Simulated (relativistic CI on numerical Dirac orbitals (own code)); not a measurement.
Level scheme of Hs XC

Method of calculation: Dirac-Coulomb-Breit CI, orbitals from a KLI potential per configuration, model QED, unscaled Slater integrals (own radial code, finite nucleus).

CI space (outside the closed core [Ne]): 3s²3p⁶3d, 3s²3p⁵3d², 3s3p⁶3d², 3s²3p⁶4s, 3s²3p⁶4p, 3s²3p⁶4d, 3s²3p⁵3d4s, 3s²3p⁶4f, 3s²3p⁵3d4p, 3p⁶3d³, 3p⁵3d⁴, 3p⁵3d³4s. Double excitations out of closed p, d and f shells are left out; levels of such configurations are missing from the list, as are those of other unlisted configurations, and high levels can miss mixing partners. These lack a partner that the ground configuration has and come out too high: 3s²3p⁵3d4p.

The lowest level is 3s²3p⁶3d ²D3/2, with 100 % of that term; Hund's rules for 3s²3p⁶3d give ²D with J = 3/2, in agreement.

| No. | Configuration | Term | J | E (eV) | % | Next component (%) | Lifetime (s) |
| --- | --- | --- | --- | --- | --- | --- | --- |
| 1 | 3s²3p⁶3d | ²D | 3/2 | 0.00 | 100 |  |  |
| 2 | 3s²3p⁵3d² | ⁴D° | 3/2 | 420.92 | 33 | 28 ⁴F° | 1.14e-10 |
| 3 | 3s²3p⁵3d² | ⁴D° | 1/2 | 429.85 | 73 | 24 ²P° | 1.54e-11 |
| 4 | 3s²3p⁵3d² | ⁴F° | 5/2 | 431.95 | 31 | 24 ²D° | 3.13e-11 |
| 5 | 3s²3p⁵3d² | ²G° | 7/2 | 432.61 | 36 | 28 ²F° | 4.00e-02 |
| 6 | 3s²3p⁶3d | ²D | 5/2 | 443.93 | 100 |  | 2.09e-09 |
| 7 | 3s²3p⁵3d² | ²P° | 3/2 | 476.37 | 38 | 17 ²D° | 6.35e-11 |
| 8 | 3s²3p⁵3d² | ⁴D° | 5/2 | 853.79 | 48 | 24 ²F° | 7.38e-10 |
| 9 | 3s²3p⁵3d² | ⁴G° | 9/2 | 857.90 | 69 | 22 ²G° | 1.46e-09 |
| 10 | 3s²3p⁵3d² | ⁴F° | 7/2 | 865.49 | 49 | 23 ⁴D° | 3.20e-11 |
| 11 | 3s²3p⁵3d² | ⁴D° | 3/2 | 873.72 | 49 | 32 ²D° | 7.26e-12 |
| 12 | 3s²3p⁵3d² | ²H° | 11/2 | 873.97 | 77 | 23 ⁴G° | 3.26e-06 |
| 13 | 3s²3p⁵3d² | ⁴P° | 5/2 | 875.35 | 40 | 29 ²F° | 2.21e-11 |
| 14 | 3s²3p⁵3d² | ²G° | 7/2 | 878.23 | 42 | 29 ²F° | 1.53e-10 |
| 15 | 3s²3p⁵3d² | ²S° | 1/2 | 891.62 | 37 | 28 ⁴P° | 1.08e-10 |
| 16 | 3s²3p⁵3d² | ²G° | 7/2 | 897.41 | 36 | 35 ²F° | 6.27e-11 |
| 17 | 3s²3p⁵3d² | ⁴D° | 5/2 | 900.96 | 51 | 38 ²D° | 5.04e-11 |
| 18 | 3s²3p⁵3d² | ²G° | 9/2 | 903.93 | 66 | 21 ²H° | 6.82e-08 |
| 19 | 3s²3p⁵3d² | ⁴S° | 3/2 | 908.28 | 39 | 28 ²D° | 5.71e-11 |
| 20 | 3s²3p⁵3d² | ²D° | 3/2 | 937.84 | 49 | 22 ⁴F° | 1.43e-13 |
| 21 | 3s²3p⁵3d² | ²F° | 5/2 | 945.20 | 80 | 13 ²D° | 1.30e-13 |
| 22 | 3s²3p⁵3d² | ²P° | 1/2 | 954.22 | 74 | 21 ⁴D° | 1.23e-13 |
| 23 | 3s²3p⁵3d² | ⁴G° | 11/2 | 1299.19 | 77 | 23 ²H° | 1.10e-09 |
| 24 | 3s²3p⁵3d² | ²D° | 5/2 | 1315.04 | 53 | 19 ²F° | 7.20e-11 |
| 25 | 3s²3p⁵3d² | ⁴F° | 9/2 | 1317.20 | 53 | 41 ²G° | 1.05e-09 |
| 26 | 3s²3p⁵3d² | ²F° | 7/2 | 1324.27 | 51 | 41 ⁴D° | 1.17e-12 |
| 27 | 3s²3p⁵3d² | ²P° | 1/2 | 1337.36 | 60 | 26 ²S° | 2.22e-10 |
| 28 | 3s²3p⁵3d² | ²F° | 7/2 | 1358.94 | 48 | 32 ⁴D° | 3.94e-13 |
| 29 | 3s²3p⁵3d² | ²P° | 3/2 | 1375.90 | 50 | 27 ²D° | 3.40e-12 |
| 30 | 3s²3p⁵3d² | ²D° | 5/2 | 1392.09 | 59 | 16 ²F° | 1.10e-13 |
| 31 | 3s²3p⁵3d² | ²P° | 3/2 | 1394.72 | 62 | 13 ²D° | 1.41e-13 |
| 32 | 3s²3p⁵3d² | ⁴G° | 5/2 | 2786.83 | 49 | 39 ²F° | 3.76e-14 |
| 33 | 3s²3p⁵3d² | ²P° | 1/2 | 2861.62 | 53 | 34 ⁴D° | 1.16e-14 |
| 34 | 3s²3p⁵3d² | ²D° | 3/2 | 2866.72 | 47 | 29 ⁴F° | 5.81e-15 |
| 35 | 3s3p⁶3d² | ⁴F | 3/2 | 3197.62 | 71 | 25 ²D | 5.28e-15 |
| 36 | 3s3p⁶3d² | ⁴F | 5/2 | 3214.21 | 34 | 33 ²F | 5.22e-15 |
| 37 | 3s²3p⁵3d² | ⁴G° | 7/2 | 3219.18 | 50 | 22 ²G° | 2.23e-12 |
| 38 | 3s²3p⁵3d² | ²D° | 5/2 | 3223.32 | 24 | 23 ⁴F° | 2.57e-13 |
| 39 | 3s²3p⁵3d² | ⁴D° | 3/2 | 3233.59 | 40 | 26 ²D° | 6.63e-13 |
| 40 | 3s²3p⁵3d² | ⁴P° | 1/2 | 3239.50 | 49 | 28 ⁴D° | 8.08e-12 |
| 41 | 3s²3p⁵3d² | ²H° | 9/2 | 3240.67 | 57 | 31 ²G° | 8.11e-12 |
| 42 | 3s3p⁶3d² | ⁴P | 1/2 | 3250.36 | 46 | 37 ²S | 5.24e-15 |
| 43 | 3s²3p⁵3d² | ²D° | 5/2 | 3288.63 | 32 | 26 ⁴D° | 9.06e-15 |
| 44 | 3s²3p⁵3d² | ²F° | 7/2 | 3295.33 | 53 | 29 ²G° | 9.45e-15 |
| 45 | 3s²3p⁵3d² | ²P° | 3/2 | 3306.03 | 38 | 22 ⁴D° | 8.80e-15 |
| 46 | 3s3p⁶3d² | ⁴F | 7/2 | 3635.34 | 83 | 11 ²F | 5.26e-15 |
| 47 | 3s3p⁶3d² | ⁴F | 5/2 | 3640.79 | 57 | 24 ⁴P | 5.29e-15 |
| 48 | 3s3p⁶3d² | ⁴P | 3/2 | 3652.95 | 83 | 9 ²D | 5.29e-15 |
| 49 | 3s3p⁶3d² | ²G | 9/2 | 3661.19 | 76 | 24 ⁴F | 5.24e-15 |
| 50 | 3s²3p⁵3d² | ⁴D° | 7/2 | 3666.90 | 41 | 28 ²F° | 5.09e-12 |
| 51 | 3s3p⁶3d² | ²F | 5/2 | 3668.44 | 56 | 28 ⁴P | 5.26e-15 |
| 52 | 3s3p⁶3d² | ²G | 7/2 | 3676.63 | 75 | 25 ²F | 5.30e-15 |
| 53 | 3s²3p⁵3d² | ²G° | 9/2 | 3678.37 | 41 | 23 ⁴G° | 7.96e-12 |
| 54 | 3s3p⁶3d² | ²P | 3/2 | 3682.68 | 54 | 21 ²D | 5.27e-15 |
| 55 | 3s²3p⁵3d² | ²P° | 3/2 | 3685.98 | 30 | 28 ²D° | 7.57e-12 |
| 56 | 3s3p⁶3d² | ²P | 1/2 | 3692.44 | 68 | 32 ⁴P | 5.27e-15 |
| 57 | 3s²3p⁵3d² | ²F° | 5/2 | 3692.45 | 39 | 31 ²D° | 7.73e-12 |
| 58 | 3s²3p⁵3d² | ²P° | 1/2 | 3730.15 | 71 | 20 ⁴D° | 4.50e-12 |
| 59 | 3s3p⁶3d² | ⁴F | 9/2 | 4078.89 | 76 | 24 ²G | 5.28e-15 |
| 60 | 3s3p⁶3d² | ²D | 5/2 | 4103.15 | 49 | 43 ⁴P | 5.29e-15 |
| 61 | 3s3p⁶3d² | ²F | 7/2 | 4115.27 | 63 | 20 ²G | 5.32e-15 |
| 62 | 3s3p⁶3d² | ²D | 3/2 | 4124.19 | 45 | 42 ²P | 5.31e-15 |
| 63 | 3s3p⁶3d² | ²S | 1/2 | 4151.86 | 63 | 23 ⁴P | 5.30e-15 |
| 64 | 3s²3p⁶4s | ²S | 1/2 | 4880.71 | 100 |  | 1.21e-12 |
| 65 | 3s²3p⁶4p | ²P° | 1/2 | 5041.00 | 100 |  | 7.67e-15 |
| 66 | 3s²3p⁵3d4s | ⁴P° | 1/2 | 5279.38 | 79 | 20 ²P° | 1.90e-14 |
| 67 | 3s²3p⁵3d4s | ⁴P° | 3/2 | 5298.73 | 50 | 31 ⁴D° | 6.71e-14 |
| 68 | 3s²3p⁵3d4s | ²F° | 7/2 | 5299.82 | 52 | 41 ⁴F° | 1.47e-12 |
| 69 | 3s²3p⁵3d4s | ²F° | 5/2 | 5302.94 | 40 | 38 ⁴F° | 9.14e-15 |
| 70 | 3s²3p⁵3d4s | ²P° | 1/2 | 5303.10 | 56 | 36 ⁴D° | 5.37e-15 |

Energies count from the lowest computed level; ° marks odd parity; lifetimes are radiative, by E1, M1, E2, M2, E3 decay to levels of this space only.

The mean weight of the leading LS term, summed over parents, in these 70 levels is 56 %, and that of the leading jj configuration (from the same eigenvectors) 100 %, so jj coupling describes them better and the LS labels are nominal.

At this charge energies of transitions that change n are usually good to better than 1 %, and those within a shell (Δn = 0) to a few per cent.

LS names give the leading component of a level, which can be under half, so a name can repeat, a term be missing and a line seem to break the LS rules.

The calculation behind this took 0.49 s on one thread of Arm Neoverse V2. The host was shared, so the time is rough.
